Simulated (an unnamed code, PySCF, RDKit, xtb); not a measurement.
Noncovalent pair: HF (SMILES F) (first 2 atoms) with CHF3 (SMILES FC(F)F); geometry from B3LYP-D3(BJ)/def2-TZVP, rigid monomers moved along the line of their centres of mass till H2···F3 is 2.84 Å.
(charge 0, multiplicity 1):
```xyz
7

F      0.2502     0.2326    -0.1442
H     -0.0247     0.9142     0.4229
F     -0.2100     1.1013     3.2507
C      0.1743    -0.0738     3.8155
F     -0.8656    -0.5570     4.4988
F      1.1680     0.1889     4.6669
H      0.4924    -0.7670     3.0382
```

```tsv
level	interaction energy (kJ/mol)	minus MP2/CBS(aug-cc-pVDZ, aug-cc-pVTZ) + ΔCCSD(T)/aug-cc-pVDZ	cost
UFF	-1.3	5.1	-
GFN-FF	-3.9	2.6	-
GFN1-xTB	-4.7	1.7	-
GFN2-xTB	-7.2	-0.8	-
HF/3-21G (no counterpoise)	-8.3	-1.9	-
HF/6-31G* (no counterpoise)	-7.7	-1.2	-
HF/aug-cc-pVDZ	-5.5	1.0	-
HF/aug-cc-pVTZ	-5.4	1.0	-
BP86/6-31G* (no counterpoise)	-7.1	-0.7	-
r2SCAN-D3(BJ)/def2-TZVPPD	-6.6	-0.2	×2
B3LYP/3-21G (no counterpoise)	-8.7	-2.3	-
B3LYP/6-31G* (no counterpoise)	-8.5	-2.1	-
B3LYP-D3(BJ)/def2-TZVPPD	-6.3	0.1	×1
B3LYP-D4/def2-TZVPPD	-6.2	0.3	×1
PBE0-D3(BJ)/def2-TZVPPD	-6.7	-0.3	×1
M06-2X/6-31G* (no counterpoise)	-9.0	-2.6	-
MP2/6-31G*	-5.3	1.1	-
MP2/6-31G* (no counterpoise)	-8.8	-2.4	-
SCS-MP2/aug-cc-pVTZ	-5.8	0.6	-
MP2/CBS(aug-cc-pVDZ, aug-cc-pVTZ) + ΔCCSD(T)/aug-cc-pVDZ	-6.4	0.0	×10
```

 The comparison column counts from a level with limits of its own.

The rows run from -9.0 (M06-2X/6-31G* (no counterpoise)) to -1.3 kJ/mol (UFF).

Monomers are frozen at their geometry in the pair; levels with a basis set take the counterpoise correction. Rows marked so take none. RDKit's UFF carries no charges.

Frozen-core correlation. CBS: X⁻³ extrapolation of the correlation energy, Hartree–Fock from the larger set. Rows in 3-21G, 6-31G* carry no dispersion term and start afresh at each structure (6-31G* with six Cartesian d functions). MP2/6-31G* freezes PySCF's default core.

Codes used: unnamed code (Gaussian basis) for Hartree–Fock, density functionals and correlated methods; PySCF for 3-21G rows, 6-31G* rows, the dispersion terms; RDKit for the force fields; xtb for the GFN methods.

Costs are rough ratios of core time to PBE/def2-TZVPPD (about 7 s over the structures, on one shared machine); a dash marks a level with no comparable run of its own.

The unnamed code is a quantum-chemistry and plane-wave program.
